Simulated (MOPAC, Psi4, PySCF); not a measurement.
Intermolecular potential of CHF3 ··· BCl3 (SMILES FC(F)F and ClB(Cl)Cl). Monomers: optimised at B3LYP-D3(BJ) (def2-TZVP), held rigid. Orientation: lowest of the rigid-body minima from ten starts at GFN2-xTB. Only R, the distance of the centres of mass, is varied, so the lowest point isn't the relaxed dimer.

Levels: HF/aug-cc-pVDZ, counterpoise-corrected (Psi4); PM3, restricted, heats of formation (MOPAC); RKS-BP86/6-31G* = restricted BP86/6-31G*, spherical d, no counterpoise correction run with PySCF; SAPT0/jun-cc-pVDZ, frozen core (Psi4).

Interaction energies in kJ/mol:

| R / Å | HF/aug-cc-pVDZ | PM3 | RKS-BP86/6-31G* |
|---|---|---|---|
| 3.29 | 45.43 | 25.32 | 28.44 |
| 3.48 | 23.90 | 17.71 | 12.65 |
| 3.65 | 12.96 | 14.24 | 5.39 |
| 3.88 | 5.15 | 10.63 | 1.10 |
| 4.08 | 1.90 | 7.70 | -0.07 |
| 4.28 | 0.33 | 5.16 | -0.23 |
| 4.60 | -0.55 | 2.31 | 0.04 |
| 4.89 | -0.66 | 0.89 | 0.18 |
| 5.38 | -0.50 | -0.04 | 0.08 |
| 6.09 | -0.27 | -0.22 | -0.06 |
| 7.11 | -0.11 | -0.12 | -0.05 |
| 8.41 | -0.05 | -0.05 | -0.02 |

Q: Predict the corresponding SAPT0/jun-cc-pVDZ column.

A: 3.29: 24.43; 3.48: 8.65; 3.65: 1.44; 3.88: -2.81; 4.08: -3.93; 4.28: -3.99; 4.60: -3.29; 4.89: -2.53; 5.38: -1.54; 6.09: -0.75; 7.11: -0.30; 8.41: -0.12 (kJ/mol).
